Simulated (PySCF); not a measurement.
## Static response to an electric field

Species: C₄H₇NO₂.
Atom-mapped SMILES: `[H]/[N:1]=[CH:2]\[CH2:3][CH2:4][O:5][CH:6]=[O:7]` (hydrogens: H8 on N1; H9 on C2; H10, H11 on C3; H12, H13 on C4; H14 on C6)

Cartesian coordinates in Å at the GFN2-xTB level; atoms count from 1:
```xyz
14
C4H7NO2 angstrom
N     -1.9392    1.2175    0.1879
C     -1.6963    0.1015    0.6955
C     -0.5828   -0.8705    0.3994
C      0.2842   -0.4873   -0.7979
O      0.9452    0.7697   -0.6032
C      2.0104    0.7712    0.1778
O      2.4950   -0.1729    0.7271
H     -1.2872    1.5270   -0.5315
H     -2.3764   -0.2310    1.4768
H      0.0448   -0.9509    1.2916
H     -1.0156   -1.8568    0.2180
H      1.0401   -1.2612   -0.9665
H     -0.3214   -0.3583   -1.6983
H      2.3983    1.8016    0.2412
```

Level: wB97X-D/def2-SVPD (PySCF), static field, nuclei fixed, core orbitals frozen in the response. The polarisability tensor in these axes (au):

```
x   65.75 -1.56  1.56
y   -1.56 64.05 -4.25
z    1.56 -4.25 53.85
```

**Question.** Diagonalise the tensor; give its mean and Δα, where Δα² is half the sum of the squared differences of the eigenvalues.

**Answer.** Principal values 52.25, 63.70 and 67.70 au; mean 61.22 au = 9.07 Å³ = 10.09 × 10⁻⁴⁰ C²·m²/J; Δα = 13.89 au (23 % of the mean).

**Question.** What is the dipole moment, and where does it point?

**Answer.** (0.17, -1.29, -1.29) D, 1.83 D in size, pointing from the negative to the positive side. Measured along this direction, the outermost atoms are H14 and N1 at the negative end and H12 at the positive end.

**Question.** Find the Langevin capture rate constant for NH4+ (18.034 u) meeting this molecule (101.048 u), k = 2.342 × 10⁻⁹ cm³/s × √(α in Å³ / reduced mass in u).

**Answer.** The reduced mass is 15.30 u, so k = 1.80 × 10⁻⁹ cm³/s. The formula leaves out the permanent dipole, which adds to the capture rate.

**Question.** Form Σ f/ω² (atomic units) for the 8 lowest TDDFT singlets, given as eV and f, and set it beside the mean polarisability, which is this sum over all singlets: 5.30, 0.0032; 5.99, 0.0012; 7.54, 0.0272; 7.54, 0.0137; 8.11, 0.0482; 8.29, 0.0555; 8.44, 0.1329; 8.66, 0.0995.

**Answer.** They add up to 4.15 au, 6.8 % of the 61.22 au; the largest single term is 1.38 au, from the state at 8.44 eV. Terms in order: 0.08, 0.02, 0.35, 0.18, 0.54, 0.60, 1.38, 0.98 au. Higher excitations give the rest. The strengths listed sum to 0.382.

**Question.** What are the principal values of the traceless quadrupole moment, Θ = ½Σq(3rr − r²1), about the centre of nuclear charge?

**Answer.** -19.58, 6.04, 13.54 D·Å. The values depend on the origin, since the dipole doesn't vanish. The electronic extent ⟨r²⟩ about the same centre is 805 bohr², a root-mean-square distance of 2.04 Å for the 54 electrons.

**Question.** Orientational against electronic polarisability at 400 K (dilute gas, rigid molecules)?

**Answer.** In Gaussian units μ²/3kT = 20.25 Å³ against 9.07 Å³, a ratio of 2.23; the Debye molar polarisation (4π/3)N_A(α + μ²/3kT) is 74.0 cm³/mol, leaving out the vibrational part.

Geometry: GFN2-xTB, one conformer, isolated molecule.

Run time: the TDDFT wB97X-D/def2-SVPD run behind this (14 atoms in its input) took 62 s on one thread of Arm Neoverse N1, with a peak memory of 0.85 GiB. The host was shared with other jobs, which can slow a run.
